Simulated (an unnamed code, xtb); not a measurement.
One start relaxed at several levels (xtb for GFN2-xTB, else the unnamed code in def2-TZVP; the unnamed code runs restricted): C2H8Ge2 (intended: SMILES [CH2]1[GeH2][CH2][GeH2]1), every atom displaced at random, sigma 0.45 A.

```xyz
12

C     -0.7640     1.3252     0.4510
Ge     0.0900    -0.0922    -1.7650
C     -0.6390    -1.1216    -0.9886
Ge     0.5012     0.5308     0.5355
H     -0.7307     0.8361     1.8017
H      1.2666     1.2701     1.0571
H     -0.7954     0.8376    -1.2207
H      1.8836    -0.0197    -2.0054
H     -1.0676    -0.8297    -0.2865
H      0.2067    -1.4303    -1.2948
H     -1.4374    -0.4054     2.6217
H      1.4863    -0.9008     1.0941
```
Charge 0, spin multiplicity 1.

Bonds are judged by distance (1.2 times the sum of covalent radii, 1.32 for bridging hydrogen, 1.5 where pieces are held stiffly; atoms across a flat four-ring of two O, N, S or halogen bridges, and doubly bridged s-block atoms, are not joined).

```tsv
level	first stationary point	lowering from it (kcal/mol)	final structure	point group	C–Ge bonds (Å)	C–H bonds (Å)	Ge–H bonds (Å)	lowest mode (cm⁻¹)	rough cost (core-s, shared machine)
GFN2-xTB	minimum of the loosely bound pieces	0.0	complex of C2H6Ge2 + H2 (closest contact H···H 2.6 Å), [GeH3][C@@H]1[CH2][Ge]1.[H][H]	C1	1.942 to 1.995	1.085 to 1.086	1.500 to 1.506	40	-
PBE	minimum	0.0	[CH2][GeH2][CH2][GeH2]	Cs	1.871 to 2.099	1.093 to 1.095	1.544 to 1.561	43	800
PBE0	minimum	0.0	…	C1	…	…	…	35	1000
```

Task: Estimate the withheld PBE0 entries.

Result: 
- PBE0, final structure: [CH2]=[GeH][CH2][GeH3]
- PBE0, C–Ge bonds (Å): 1.771 to 1.964
- PBE0, C–H bonds (Å): 1.082 to 1.092
- PBE0, Ge–H bonds (Å): 1.531 to 1.540

GFN2-xTB: Another start of this set ends 36.6 kcal/mol lower at this level ([CH3][GeH2][CH2][GeH]; C1).
GFN2-xTB: Distances between the pieces and their soft modes are only loosely converged.
PBE: Another start of this set ends 62.4 kcal/mol lower at this level (bonds 4 C–Ge, 4 C–H, 1 Ge–Ge, 4 Ge–H; D2h).
PBE0: Another start of this set ends 30.5 kcal/mol lower at this level (bonds 4 C–Ge, 4 C–H, 1 Ge–Ge, 4 Ge–H; D2h).
